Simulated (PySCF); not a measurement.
Work out the structure from these simulated measurements.

Elements present: C, Cl, H, N and Si. Monoisotopic mass: 192.9104 u.

- 1H NMR: chemical shifts (computed TMS as zero) by class: 4.80 (3 H), 4.56 (2 H), 0.53 (1 H) ppm [GIAO PBE0/pcSseg-1]
- 13C NMR: chemical shifts (computed TMS as zero) by class: 113.3 (1 C) ppm [GIAO PBE0/pcSseg-1]
- UV, strongest line: among the 10 lowest singlet transitions: S8 at 7.02 eV (177 nm, f = 0.045) [TDDFT PBE0/def2-SVPD]
- Rotational structure: rotational constants A, B, C: 1.534, 0.636, 0.623 GHz [PBE0-D3(BJ)/def2-SVP]
- NMR, other nuclei: isotropic shieldings of nuclei other than C and H, by class: 250 (1 N), 375 (1 Si), 399 (1 Si), 550 (3 Cl) ppm [GIAO PBE0/pcSseg-1]
- Dipole: 1.82 D [PBE0/def2-SVPD]

The electronic properties come from PySCF, for the isolated species, density fitting. Levels stand in brackets. One conformer (not necessarily the lowest) at the PBE0-D3(BJ)/def2-SVP geometry, without solvent, vibrations or thermal averaging. NMR values are class means; diastereotopic atoms form classes of their own.

Task: Which formula fits the mass and the elements?

Result: CH6Cl3NSi2 (calculated 192.9104). No other formula that holds each of these elements comes within 0.0003 u with a fitting electron parity and a possible valence count.

Task: What is the compound? Reason from the data.

Result: Numbering: `[SiH3:1][NH:2][SiH2:3][C:4]([Cl:5])([Cl:6])[Cl:7]`. Its formula, CH6Cl3NSi2, gives 0 degrees of unsaturation, so no ring and no π bond. The one carbon: CCl3 carbon [C4] (113.3 ppm). Hydrogen classes from least to most shielded: 3 H on an SiH3 silicon, Si1 (4.80 ppm), 2 H on an SiH2 silicon, Si3 (4.56 ppm), 1 H on a nitrogen bridging silicon atoms, N2 (0.53 ppm). The other shieldings belong to: 250 ppm, nitrogen bridging silicon atoms [N2]; 375 ppm, SiH2 silicon [Si3]; 399 ppm, SiH3 silicon [Si1]; 550 ppm, chlorine of a CCl3 group [Cl5/Cl6/Cl7]. The optimised geometry has point group C1 and is an asymmetric top. Structure: `[SiH3]N[SiH2]C(Cl)(Cl)Cl`. The assignments are read from this structure; whether some other isomer fits the data as well wasn't checked. NMR values of atoms bound to several Cl lack the spin–orbit term that these neighbours bring.

Shape of the structure used: `[SiH3:1][NH:2][SiH2:3][C:4]([Cl:5])([Cl:6])[Cl:7]`: Si1–N2–Si3–C4 80°, N2–Si3–C4–Cl5 60°.

Wall times with 13 atoms in the input: PBE0/pcSseg-1 NMR shielding, 83 s; PBE0-D3(BJ)/def2-SVP geometry optimisation, 9.5 min; TDDFT PBE0/def2-SVPD, 11 min. They ran on one thread of Intel Xeon at 2.5 GHz. The times give a sense of scale, and aren't a controlled comparison. The hosts were shared, so the times are rough.
